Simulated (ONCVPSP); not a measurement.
Building the ONCV potential for Tl (Z = 81) (PBE, scalar-relativistic).

ONCVPSP 4.0.1 input, shortened (lines: element, Z, core and valence counts, functional; n l f; lmax; l rc ep ncon nbas qcut; lloc lpopt rc5 dvloc0; l nproj debl; icmod fcfact rcfact), PBE, scalar-relativistic:

```
  Tl 81.00   12    3        4      upf
    1    0    2.00
    2    0    2.00
    2    1    6.00
    3    0    2.00
    3    1    6.00
    3    2   10.00
    4    0    2.00
    4    1    6.00
    4    2   10.00
    4    3   14.00
    5    0    2.00
    5    1    6.00
    5    2   10.00
    6    0    1.75
    6    1    1.25
    3
    0    1.45    0.00    4    7    5.40
    1    2.30    0.00    4    8    3.40
    2    1.45    0.00    5    9    6.90
    3    2.55    0.45    4    9    3.80
    0    5    1.45    0.00
    0    0    1.00
    1    2    1.40
    2    2    0.40
    3    2    1.10
    4    0.30    0.00
```

All-electron outer shells of the reference configuration (PBE, scalar-relativistic, ld1.x):

| shell | level (eV) | outermost node (bohr) | outermost maximum (bohr) |
| --- | --- | --- | --- |
| 4f | -114.53 | – | 0.36 |
| 5p | -76.61 | 0.50 | 0.91 |
| 5d | -15.97 | 0.53 | 1.11 |
| 6s | -9.88 | 1.04 | 2.08 |
| 6p | -2.58 | 1.23 | 2.87 |

Does this generation succeed?

No. ONCVPSP 4.0.1 stopped with "optimize: ERROR ps0norm > uunorm, code will stop": the continuity conditions at rc already need more norm inside rc than the all-electron wave has, so norm conservation cannot be met. It happened in the s channel.

The ONCVPSP run behind this lasted 0.36 s of wall time on one thread (processor not recorded).
